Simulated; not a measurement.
`FB[CH2][GeH3]` → `CBF` + `[GeH2]` at 400 K and 1 bar (germylene formation by 1,1-elimination).

Program: an electronic-structure code. Geometries: PBE0-D4/def2-TZVP. ΔE: electronic, gas phase. CCSD(T)/CBS adds triple-zeta CCSD(T) − MP2 to the extrapolated MP2 energy (def2 sets, frozen cores). This one scheme is used for every species. For Ge outer-core shells are correlated without core-valence functions, which leaves a few kJ/mol of doubt a bond. Scalar relativity is left out up to krypton. Each species was taken in one conformer, which may not be the lowest.

| species | CCSD(T)/CBS energy (Eh) | H − E (kJ/mol) | S (J/(mol·K)) |
| --- | --- | --- | --- |
| `FB[CH2][GeH3]` | -2242.41476 | 203.1 | 369.5 |
| `CBF` | -165.10297 | 154.9 | 294.4 |
| `[GeH2]` | -2077.24753 | 42.4 | 231.0 |

H − E and S are ideal-gas, rigid-rotor, harmonic terms from PBE0-D4/def2-TZVP, for one conformer and one mirror image of each species. 1 Eh = 2625.50 kJ/mol, R = 8.31446 J/(mol·K).

Problem. By hand: ΔE, ΔH, ΔS and ΔG.

Solution. ΔE = (-165.10297) + (-2077.24753) − (-2242.41476) = 0.06426 Eh = 168.7 kJ/mol. Δ(H − E) = 154.9 + 42.4 − 203.1 = -5.8, so ΔH = 162.9 kJ/mol. ΔS = 294.4 + 231.0 − 369.5 = 155.9 J/(mol·K). ΔG = 162.9 − 400 × (155.9)/1000 = 100.5 kJ/mol.

Problem. By hand: the equilibrium constant, and the temperature at which ΔG would vanish if ΔH and ΔS stayed fixed.

Solution. log₁₀ K = −ΔG/(RT ln 10) = -13.1. ΔG = 0 at ΔH/ΔS = 1045 K.

The number of gas molecules changes by +1, which sets the sign of ΔS. A doubt of 5 kJ/mol in ΔE shifts log₁₀ K by 0.7 here. Other conformers and mirror images would add mixing entropy, several J/(mol·K) or more a flexible species. These are equilibria of isolated gas molecules and say nothing of rates. Largest T1 diagnostic: 0.012 (customary marks: 0.02 for closed shells, 0.045 for open ones).

Wall times of runs on species here (3 to 10 atoms): PBE0-D4/def2-TZVP relaxation (3 runs), 2.7 to 51 s each; PBE0-D4/def2-TZVP vibrational analysis (3 runs), 3 s to 2.4 min each. They ran on 2 to 4 threads of AMD EPYC 7R13 or virtual AMD Turin (where recorded). Some hosts were shared with other jobs. The program was a development build.
